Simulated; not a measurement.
A set of 12 reactions (ligand exchange), with CCSD(T)/CBS values in kJ/mol:

```
                                                            reaction      ΔE
 `[SiH3][O][Sc]([Cl])[Cl]` + NH₃ → `[NH2][Sc]([Cl])[Cl]` + `O[SiH3]`    95.3
`N[B]([GeH3])CF` + `NC1=C[SiH2]1` → `[GeH3][NH]C1=C[SiH2]1` + `NBCF`   -26.8
                     `[BH2][AlH2]` + `C=C=N` → `C=C=[N][AlH2]` + BH₃  -148.8
                                         `BCBF` + NH₃ → `BCBN` + H–F     7.4
 `[OH][Al]([Br])[O][SiH3]` + NH₃ → `[NH2][Al]([OH])[Br]` + `O[SiH3]`    69.9
                                     `BN(C)BC` + PH₃ → `CBP` + `BNC`    68.5
 `CO[SiH2]N[SiH2]Cl` + `N[SiH2]F` → `F[SiH2]N[SiH2]Cl` + `CO[SiH2]N`     6.8
              `C[Si](O)(F)[SiH3]` + H₂Te → `C[Si](O)(F)[TeH]` + SiH₄   -77.1
          `C[CH2][In]([OH])[SH]` + H–F → `C[CH2][In]([F])[SH]` + H₂O   -35.4
                        `C[B](N)[GaH2]` + HCl → `[Cl][GaH2]` + `CBN`  -150.5
       `[CH3][GeH]1[O][SiH2]1` + NH₃ → `[NH2][GeH]1[O][SiH2]1` + CH₄   -22.1
                       `BC[SiH](C)F` + `CCO` → `CCO[SiH](C)F` + `BC`   -95.0
```

Computed with an electronic-structure code on PBE0-D4/def2-TZVP structures; ΔE is electronic, products minus reactants. CCSD(T)/CBS is the MP2 limit (def2-TZVPP, def2-QZVPP) plus CCSD(T) − MP2 in def2-TZVPP, frozen cores. This one scheme is used for every species. DFT in def2-TZVPP. B3LYP here is the variant with VWN-RPA as its local correlation; programs differ in this. Elements past krypton have def2 core potentials. For Br, Ga, Ge, In, Sc, Te outer-core shells are correlated without core-valence functions, which leaves a few kJ/mol of doubt a bond. Scalar relativity is left out up to krypton. Each species was taken in one conformer, which may not be the lowest.

Problem. Give the mean, mean absolute and largest difference (level minus CCSD(T)/CBS, kJ/mol) for: PBE-D4, ωB97M-V, B2PLYP, r2SCAN, PBE0, B3LYP, HF/def2-TZVPP, MP2/def2-TZVPP, SCS-MP2/def2-TZVPP, CCSD(T)/def2-TZVPP, HF/def2-QZVPP, HF/CBS(def2), MP2/CBS(def2), CCSD/CBS(def2). (An estimate is asked.)

Solution. The program gave:
| level | mean | mean absolute | largest |
| --- | --- | --- | --- |
| PBE-D4 | 1.4 | 8.0 | -15.3 |
| ωB97M-V | -1.2 | 2.9 | -7.2 |
| B2PLYP | -3.0 | 4.6 | -10.2 |
| r2SCAN | -2.1 | 4.9 | -10.9 |
| PBE0 | -0.1 | 6.6 | -12.5 |
| B3LYP | -2.7 | 6.1 | -10.6 |
| HF/def2-TZVPP | -5.8 | 12.3 | -34.7 |
| MP2/def2-TZVPP | -2.8 | 4.6 | -17.3 |
| SCS-MP2/def2-TZVPP | -2.6 | 4.8 | -13.9 |
| CCSD(T)/def2-TZVPP | 0.7 | 1.5 | 5.7 |
| HF/def2-QZVPP | -6.1 | 13.1 | -35.3 |
| HF/CBS(def2) | -6.1 | 13.2 | -35.4 |
| MP2/CBS(def2) | -3.5 | 4.6 | -17.3 |
| CCSD/CBS(def2) | -0.3 | 1.2 | -3.1 |

The largest T1 diagnostic in the set is 0.015, for `C=C=[N][AlH2]` (customary mark 0.02).

CCSD(T)/CBS is a level of theory with its own doubt, and the functionals carry their triple-zeta basis error, so these figures describe this set and don't rank the functionals.

Wall times of runs on species here (2 to 15 atoms): PBE-D4/def2-TZVPP single point (43 runs), 0.2 to 5.5 s each on 2 to 4 threads, plus one NVIDIA H100 GPU for 3 of the runs; B97M-V/def2-TZVPP single point (35 runs), 0.45 to 19 s each on 2 to 4 threads; wB97M-V/def2-TZVPP single point (43 runs), 0.55 to 25 s each on 2 to 4 threads, plus one NVIDIA H100 GPU for 3 of the runs; MP2/def2-QZVPP single point (29 runs), 4.3 to 47 s each on 2 to 4 threads, plus one NVIDIA H100 GPU for 3 of the runs; PBE0-D4/def2-TZVP relaxation (43 runs), 0.65 s to 4.1 min each on 2 to 4 threads, plus one NVIDIA H100 GPU for 4 of the runs; PBE0-D4/def2-TZVP vibrational analysis (35 runs), 0.8 s to 6.2 min each on 2 to 4 threads. They ran on various AMD EPYC, Arm Neoverse and Intel Xeon processors (where recorded). Some hosts and some GPUs were shared, and the program was a development build.
